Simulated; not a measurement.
Results of a calculation; reference values are marked as such.
Polarisability of the berkelium ion Bk3+, [Rn] 5f8, at imaginary frequency. Level of theory: scalar-relativistic Kohn-Sham, LDA (Slater exchange, Perdew-Wang correlation), spin-unpolarised, spherical densities, finite nucleus; Fermi nuclear charge, rms radius 5.82 fm (estimated from 0.836 A^(1/3) + 0.57 fm) (a radial shooting solver on a logarithmic mesh with Libxc functionals). Response by self-consistent Sternheimer equations with the Hartree and adiabatic LDA kernel, the relativistic mass of each level held fixed and spin-orbit coupling left out.

w (hartree),alpha1(iw) (bohr^3)
0.00266,8.165
0.0143,8.161
0.0360,8.143
0.0697,8.083
0.118,7.943
0.186,7.672
0.280,7.235
0.413,6.624
0.605,5.835
0.892,4.828
1.35,3.611
2.12,2.335
3.59,1.242
6.94,0.4875
17.5,0.1112

Static values: alpha1 = 8.165 bohr^3 (1.210 angstrom^3; uncoupled 18.00). C6 = 58.25, triple-dipole C9 = 317.0 atomic units. One-pole (London) frequency 4 C6 / (3 alpha1^2) = 1.165 hartree, against 1.179 for minus the highest occupied eigenvalue.

Cost: the run behind this took 0.95 s of wall time on one thread (processor not recorded).
